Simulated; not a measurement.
Species: the oganesson ion Og19+. Configuration: [Hg] 5f14 6p(1/2: 1, 3/2: 4) (not the ground configuration). Method: Dirac Kohn-Sham, PBE, spin-unpolarised, spherical densities, finite nucleus; Fermi nuclear charge, rms radius 6.14 fm (estimated from 0.836 A^(1/3) + 0.57 fm); computed with a radial shooting solver on a logarithmic mesh with Libxc functionals.

Normalised radial functions P(r) = r R(r) (large component), r in bohr:

```
   r/bohr * 5f5/2 (the largest magnitude, 1.41, reaches the edge; | marks zero)
0.0009887                             *
 0.001308                             *
 0.001731                             *
  0.00229                             *
  0.00303                             *
 0.004009                             *
 0.005305                             *
 0.007019                             *
 0.009362                             *
  0.01239                             *
  0.01639                             *
  0.02169                             *
  0.02869                             |*
  0.03796                             |*
  0.05023                             |  *
  0.06646                             |     *
  0.08794                             |         *
   0.1164                             |              *
    0.154                             |                *
   0.2037                             |            *
   0.2695                             |*
   0.3566             *               |
   0.4718  *                          |
   0.6243  *                          |
    0.826            *                |
    1.093                      *      |
    1.446                           * |
    1.913                             *
    2.532                             *
```

5f5/2: eigenvalue -506.80 eV, 1 radial node at r = 0.272 bohr, <r> = 0.589 bohr, 90 % of the charge inside 0.868 bohr.

The calculation behind this took 0.29 s of wall time on one thread (processor not recorded).
